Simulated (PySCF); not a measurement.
How methods differ on the ionisation energy of Fm⁹⁴⁺

Fm⁹⁴⁺ [He] 2s2 2p2 [2p1/2^2, M_J = 0] → Fm⁹⁵⁺ [He] 2s2 2p1 [2p1/2^1, M_J = 1/2], as a difference of total energies. Computed with PySCF 2.14 in an uncontracted even-tempered set (16 s from 100 bohr⁻², ratio 2.4; 14 p from 130 bohr⁻², ratio 2.4; 5 d from 430 bohr⁻², ratio 2.6; 4 f from 640 bohr⁻², ratio 2.6), with the two-component X2C-1e Hamiltonian. Correlated levels: nothing frozen; the 26 highest virtual spinors dropped. "Screened" scales the spin-orbit matrix elements by Boettger's factors to mimic the two-electron term; Breit and QED terms are absent.

| method | ionisation energy (eV) |
| --- | --- |
| GHF (spin-free) | 33951.7 |
| GMP2 (spin-free) | 33952.4 |
| GHF (screened spin-orbit) | 38518.4 |
| GMP2 (screened spin-orbit) | 38520.7 |

Task: How much does correlation contribute at GMP2 (screened spin-orbit)?

Result: 38520.7 − (38518.4) = 2.3 eV, measured against GHF (screened spin-orbit).

For this ion Breit and QED terms and the two-electron picture change, all absent here, outweigh the correlation shift from GHF to GMP2.

The spin-free rows relax to the high-spin LS determinant and lack the spin-orbit shift.

The labels give the starting determinants; with spin-orbit coupling the two ends relaxed to ⟨J²⟩ = 0.00, ⟨L²⟩ = 1.33, ⟨S²⟩ = 1.33 and ⟨J²⟩ = 0.75, ⟨L²⟩ = 2.00, ⟨S²⟩ = 0.75.

For comparison: 38400 ± 400 eV (theoretical estimate listed by NIST; NIST Atomic Spectra Database, ionization energies).
